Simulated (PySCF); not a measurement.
PySCF input file for In(F)3(HOMe) (CH₄F₃InO), SMILES CO.[F][In]([F])[F] (of its parts, which are bonded in the computed structure), neutral, multiplicity 1, B3LYP-D3(BJ)/def2-SVP. Geometry optimised at B3LYP-D3(BJ)/def2-SVP. The structure was generated by enumeration; whether it is a known compound was not checked. The def2 effective core potentials stand for the cores of In; spin–orbit coupling is left out.

```python
import numpy as np
from pyscf import gto, scf, dft, df
from pyscf.hessian import thermo

mol = gto.M(
    atom='''
    In    0.15928153   -0.04240877    0.45217603
    F     0.30804212    1.92778709    0.37659257
    F     1.69849590   -1.13891245    0.93167945
    F    -1.66317398   -0.76091993    0.57186532
    C    -1.13850578   -0.16213285   -2.50287176
    O     0.02024927    0.30246901   -1.78435449
    H    -2.06198736    0.04877680   -1.94412863
    H    -1.02897404   -1.24804255   -2.61334047
    H    -1.16453028    0.30231676   -3.49924157
    H     0.02946088    1.27643101   -1.72908412
    ''',
    basis='def2-SVP',
    ecp={'In': 'def2-svp'},
    charge=0,
    spin=0,
    max_memory=1600,
    verbose=3,
)
mf = dft.RKS(mol, xc='b3lyp').density_fit(auxbasis='def2-universal-jkfit')
mf.disp = 'd3bj'
mf.grids.level = 3
mf.conv_tol = 1e-11
mf.max_cycle = 100
mf.kernel()

# [left out here: the lines that compute and print the analytic Hessian (its translational invariance restored by hand, since the grid's response is missing), thermochemistry and intensities]
```

Log of the run:

```
converged SCF energy = -605.229805417567

WARN: DFTD3 does not support analytical Hessian, using finite difference


WARN: Mole.unit (angstrom) is changed to Bohr

Mode                                 0                   1                   2
Irrep
Freq [cm^-1]                       54.5532             70.2041             81.9574
Reduced mass [au]                   5.1470              1.4631              3.9537
Force const [Dyne/A]                0.0090              0.0042              0.0156
Char temp [K]                      78.4899            101.0081            117.9185
Normal mode                   x     y     z       x     y     z       x     y     z
       0  In                 0.00 -0.02 -0.00   -0.00  0.01  0.00    0.02  0.01 -0.01
       1   F                 0.00 -0.02 -0.10    0.05  0.00  0.05    0.01  0.01  0.04
       2   F                 0.02  0.06  0.11   -0.00  0.01 -0.00   -0.04 -0.02  0.10
       3   F                 0.01 -0.03  0.00    0.02 -0.06 -0.07    0.01 -0.01 -0.12
       4   C                -0.06  0.14  0.01   -0.04 -0.01  0.02   -0.08 -0.04  0.08
       5   O                 0.01 -0.00 -0.00   -0.01 -0.04 -0.00   -0.04  0.02 -0.01
       6   H                -0.03  0.23  0.02   -0.06  0.41 -0.17   -0.03 -0.23  0.22
       7   H                -0.18  0.13 -0.01   -0.30 -0.07  0.42    0.05 -0.02 -0.06
       8   H                -0.02  0.16  0.02    0.19 -0.34 -0.14   -0.26  0.07  0.13
       9   H                 0.08 -0.00  0.07    0.07 -0.03 -0.11   -0.09  0.02 -0.02
Mode                                 3                   4                   5
Irrep
Freq [cm^-1]                      117.5502            121.5391            141.9921
Reduced mass [au]                  10.9976              6.6048              3.8018
Force const [Dyne/A]                0.0895              0.0575              0.0452
Char temp [K]                     169.1285            174.8677            204.2951
Normal mode                   x     y     z       x     y     z       x     y     z
       0  In                -0.00 -0.02  0.00   -0.03 -0.00  0.00    0.02 -0.02 -0.01
       1   F                -0.04 -0.02  0.04    0.16 -0.02  0.04   -0.02 -0.01  0.03
       2   F                 0.08  0.08 -0.04    0.05  0.10 -0.00    0.02  0.02  0.08
       3   F                -0.06  0.12 -0.07   -0.01 -0.03 -0.01   -0.02  0.08  0.03
       4   C                -0.02 -0.00  0.06    0.00 -0.03 -0.05    0.01 -0.03 -0.08
       5   O                 0.05 -0.06 -0.01   -0.04  0.00  0.00   -0.10  0.08  0.01
       6   H                 0.02  0.04  0.12   -0.02 -0.19 -0.02   -0.08  0.05 -0.26
       7   H                -0.08 -0.01  0.05    0.12  0.00 -0.20    0.03 -0.05  0.10
       8   H                -0.06  0.00  0.06   -0.05  0.10  0.01    0.16 -0.19 -0.16
       9   H                 0.08 -0.06 -0.02   -0.03  0.00 -0.02   -0.20  0.08  0.05
Mode                                 6                   7                   8
Irrep
Freq [cm^-1]                      169.2911            201.8845            330.6466
Reduced mass [au]                  11.3206              3.9145              6.5459
Force const [Dyne/A]                0.1912              0.0940              0.4216
Char temp [K]                     243.5722            290.4669            475.7269
Normal mode                   x     y     z       x     y     z       x     y     z
       0  In                -0.01  0.00 -0.04   -0.02 -0.01 -0.02   -0.00 -0.01  0.03
       1   F                -0.01 -0.00  0.12    0.04 -0.01 -0.05    0.01 -0.02 -0.01
       2   F                -0.02  0.02  0.06    0.00  0.02 -0.00    0.01 -0.00  0.00
       3   F                 0.01 -0.00  0.12   -0.02 -0.01  0.02   -0.00 -0.00  0.01
       4   C                -0.00  0.01  0.02    0.05 -0.04  0.14   -0.03 -0.02 -0.02
       5   O                 0.06 -0.04 -0.04    0.04  0.12  0.05    0.05  0.08 -0.20
       6   H                 0.04  0.03  0.09    0.05 -0.01  0.13    0.03  0.00  0.07
       7   H                -0.04  0.01 -0.00    0.11 -0.05  0.31   -0.01 -0.03  0.09
       8   H                -0.06  0.03  0.03    0.01 -0.19  0.07   -0.18 -0.14 -0.07
       9   H                 0.13 -0.03 -0.11   -0.08  0.12  0.12   -0.07  0.08 -0.15
Mode                                 9                  10                  11
Irrep
Freq [cm^-1]                      572.5630            604.0028            628.8034
Reduced mass [au]                  18.7580             11.8640             11.0546
Force const [Dyne/A]                3.6231              2.5501              2.5753
Char temp [K]                     823.7907            869.0255            904.7081
Normal mode                   x     y     z       x     y     z       x     y     z
       0  In                 0.00 -0.01 -0.00   -0.02 -0.03  0.00    0.04 -0.01  0.01
       1   F                 0.01  0.17  0.00    0.01  0.12  0.01    0.01  0.02  0.01
       2   F                 0.08 -0.05  0.02   -0.06  0.04 -0.02   -0.13  0.10 -0.04
       3   F                -0.10 -0.04  0.01    0.14  0.05 -0.01   -0.10 -0.04  0.01
       4   C                -0.01 -0.00 -0.01   -0.01 -0.00 -0.00   -0.00 -0.00 -0.01
       5   O                 0.01 -0.00 -0.02    0.01 -0.01 -0.01    0.01 -0.01 -0.01
       6   H                 0.00  0.01  0.00    0.00  0.01  0.00    0.01  0.02  0.00
       7   H                -0.01 -0.01  0.00   -0.02 -0.01 -0.00   -0.03 -0.00  0.00
       8   H                -0.01 -0.01 -0.01   -0.01 -0.01 -0.00    0.00 -0.00 -0.01
       9   H                -0.02 -0.00  0.02   -0.11 -0.02  0.17   -0.13 -0.01  0.17
Mode                                12                  13                  14
Irrep
Freq [cm^-1]                      675.0788           1030.9951           1104.3082
Reduced mass [au]                   1.2368              6.2082              1.1443
Force const [Dyne/A]                0.3321              3.8880              0.8222
Char temp [K]                     971.2881           1483.3723           1588.8537
Normal mode                   x     y     z       x     y     z       x     y     z
       0  In                -0.01  0.02 -0.01    0.00 -0.00 -0.00    0.00  0.00 -0.00
       1   F                 0.01 -0.04  0.02    0.00  0.00  0.00   -0.00 -0.00  0.00
       2   F                 0.04 -0.03  0.01    0.00 -0.00  0.00    0.00 -0.00  0.00
       3   F                -0.00 -0.00 -0.00   -0.00 -0.00  0.00   -0.00 -0.00 -0.00
       4   C                -0.01 -0.00 -0.01    0.16  0.06  0.10   -0.01  0.08 -0.01
       5   O                 0.04 -0.04 -0.03   -0.12 -0.06 -0.09   -0.03 -0.04 -0.02
       6   H                 0.02  0.07  0.01    0.12  0.06  0.05   -0.10 -0.27 -0.01
       7   H                -0.09 -0.01 -0.00    0.04  0.06  0.02    0.45  0.09  0.30
       8   H                 0.01  0.01 -0.01    0.11  0.06  0.10   -0.17 -0.29 -0.18
       9   H                -0.53 -0.06  0.71   -0.18 -0.06 -0.08    0.43 -0.05  0.38
Mode                                15                  16                  17
Irrep
Freq [cm^-1]                     1177.3412           1349.0484           1464.9146
Reduced mass [au]                   1.2766              1.2676              1.0798
Force const [Dyne/A]                1.0426              1.3592              1.3653
Char temp [K]                    1693.9319           1940.9803           2107.6859
Normal mode                   x     y     z       x     y     z       x     y     z
       0  In                -0.00  0.00 -0.00    0.00  0.00  0.00    0.00  0.00 -0.00
       1   F                -0.00  0.00  0.00   -0.00 -0.00  0.00   -0.00  0.00  0.00
       2   F                 0.00 -0.00  0.00   -0.00 -0.00 -0.00    0.00 -0.00  0.00
       3   F                 0.00  0.00 -0.00   -0.00 -0.00 -0.00   -0.00 -0.00 -0.00
       4   C                 0.07  0.00 -0.10    0.03 -0.10  0.02    0.03  0.03  0.06
       5   O                -0.03 -0.00  0.05   -0.05  0.04 -0.04    0.01  0.01  0.01
       6   H                 0.42  0.13  0.42    0.05  0.25 -0.09   -0.06 -0.06 -0.06
       7   H                -0.24 -0.06  0.19   -0.23 -0.11 -0.16   -0.27  0.06 -0.63
       8   H                -0.53 -0.08 -0.13   -0.01  0.22  0.17   -0.14 -0.59 -0.24
       9   H                -0.01 -0.00 -0.00    0.58  0.02  0.44    0.04  0.01  0.04
Mode                                18                  19                  20
Irrep
Freq [cm^-1]                     1470.8074           1479.1792           3050.1840
Reduced mass [au]                   1.0652              1.0553              1.0313
Force const [Dyne/A]                1.3577              1.3604              5.6532
Char temp [K]                    2116.1644           2128.2095           4388.5356
Normal mode                   x     y     z       x     y     z       x     y     z
       0  In                 0.00  0.00 -0.00    0.00  0.00 -0.00   -0.00 -0.00  0.00
       1   F                 0.00  0.00  0.00   -0.00  0.00  0.00    0.00 -0.00 -0.00
       2   F                -0.00 -0.00  0.00    0.00 -0.00  0.00   -0.00  0.00 -0.00
       3   F                -0.00 -0.00 -0.00    0.00  0.00  0.00    0.00  0.00  0.00
       4   C                 0.05 -0.01  0.03    0.05  0.04 -0.01   -0.04 -0.00 -0.02
       5   O                 0.02 -0.01  0.01    0.01  0.01 -0.01   -0.00  0.00 -0.00
       6   H                -0.29  0.17 -0.58   -0.19 -0.64 -0.11    0.51 -0.12 -0.32
       7   H                 0.06  0.00  0.08   -0.62 -0.07  0.27   -0.05  0.44  0.04
       8   H                -0.66  0.13  0.09    0.05  0.11  0.04    0.01 -0.27  0.57
       9   H                -0.11 -0.01 -0.08    0.05  0.01  0.03   -0.00 -0.01 -0.00
Mode                                21                  22                  23
Irrep
Freq [cm^-1]                     3150.2910           3172.7310           3697.9652
Reduced mass [au]                   1.1111              1.1075              1.0672
Force const [Dyne/A]                6.4969              6.5685              8.5986
Char temp [K]                    4532.5674           4564.8536           5320.5486
Normal mode                   x     y     z       x     y     z       x     y     z
       0  In                -0.00 -0.00 -0.00   -0.00 -0.00 -0.00    0.00  0.00  0.00
       1   F                 0.00 -0.00 -0.00   -0.00  0.00 -0.00   -0.00 -0.00  0.00
       2   F                 0.00  0.00 -0.00    0.00  0.00 -0.00   -0.00 -0.00 -0.00
       3   F                 0.00 -0.00  0.00   -0.00  0.00 -0.00    0.00 -0.00 -0.00
       4   C                -0.05 -0.01  0.08    0.03 -0.09  0.00    0.00 -0.00  0.00
       5   O                 0.00  0.00 -0.00   -0.00  0.00 -0.00   -0.00 -0.06 -0.00
       6   H                 0.56 -0.14 -0.35   -0.24  0.05  0.16    0.00  0.00  0.00
       7   H                -0.01  0.00  0.01   -0.09  0.84  0.08    0.00  0.01  0.00
       8   H                -0.01  0.29 -0.59    0.00  0.12 -0.27    0.00  0.00  0.00
       9   H                 0.00 -0.00 -0.00    0.01 -0.01  0.00    0.01  0.97  0.03
temperature 298.1500 [K]
pressure 101325.00 [Pa]
Rotational constants [GHz] 2.49923 1.53343 1.41117
Symmetry number 1
Zero-point energy (ZPE) 0.05905 [Eh]   155023.060 [J/mol]
                           tot       elec      trans        rot        vib
Entropy [J/mol/K]       417.127      0.000    175.063    119.145    122.919
Cv [J/mol/K]            117.798      0.000     12.472     12.472     92.854
Cp [J/mol/K]            126.112      0.000     20.786     12.472     92.854
Internal energy [J/mol]                      3718.434   3718.434 172602.309
Internal energy [Eh]   -605.16123  -605.22981
Enthalpy [J/mol]                             6197.391   3718.434 172602.309
Enthalpy [Eh]          -605.16029
Gibbs free energy [J/mol]                  -45997.616 -31804.694 135954.073
Gibbs free energy [Eh] -605.20766
mode   freq/cm-1   IR/(km/mol)
   1       54.55         1.375
   2       70.20         4.640
   3       81.96         0.184
   4      117.55        20.040
   5      121.54        21.458
   6      141.99        20.828
   7      169.29        70.197
   8      201.88         8.972
   9      330.65        32.659
  10      572.56         8.500
  11      604.00        82.624
  12      628.80        54.799
  13      675.08       144.440
  14     1031.00        86.483
  15     1104.31        64.000
  16     1177.34         0.304
  17     1349.05        46.996
  18     1464.91         4.810
  19     1470.81         8.397
  20     1479.18        12.777
  21     3050.18        24.168
  22     3150.29         7.914
  23     3172.73         5.228
  24     3697.97       130.585
max |gradient| / (hartree/bohr): 0.00014908776955488954
APT charges: [ 1.856  -0.6572 -0.6119 -0.6315  0.4383 -0.7489  0.0149  0.0225 -0.0125
  0.3302]
```

The run converged.
